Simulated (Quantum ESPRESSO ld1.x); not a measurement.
Neutral nitrogen, configuration [He] 2s2 2p3.

Method: scalar-relativistic Kohn-Sham, PBE, spin-unpolarised, spherical densities, point nucleus; computed with ld1.x of Quantum ESPRESSO 7.5.

Energy parts (hartree):
| part | energy |
|---|---|
| total | -54.4531 |
| kinetic | 54.3433 |
| electron-nucleus | -128.1115 |
| Hartree | 25.8815 |
| exchange-correlation | -6.5665 |

Orbitals (lengths in bohr, moments of r in powers of bohr; <r^-3> diverges for s and p1/2):
\begin{tabular}{lrrrr}
orbital & occ. & eigenvalue (hartree) & <r^-3> & <r^2> \\ \hline
1s & 2 & -14.1382 & - & 0.07140 \\
2s & 2 & -0.68291 & - & 2.115 \\
2p & 3 & -0.26055 & 3.119 & 2.919 \\
3s & 0 & -0.00770 & - & 85.82 \\
\end{tabular}

The highest occupied level is 2p at -7.090 eV. Summed over all electrons, <r^2> = 13.13 bohr^2, which gives a Langevin (diamagnetic) susceptibility term of -10.4 x 10^-6 cm^3/mol.

Time and hardware: the calculation behind this took 0.72 s of wall time on one thread (processor not recorded).
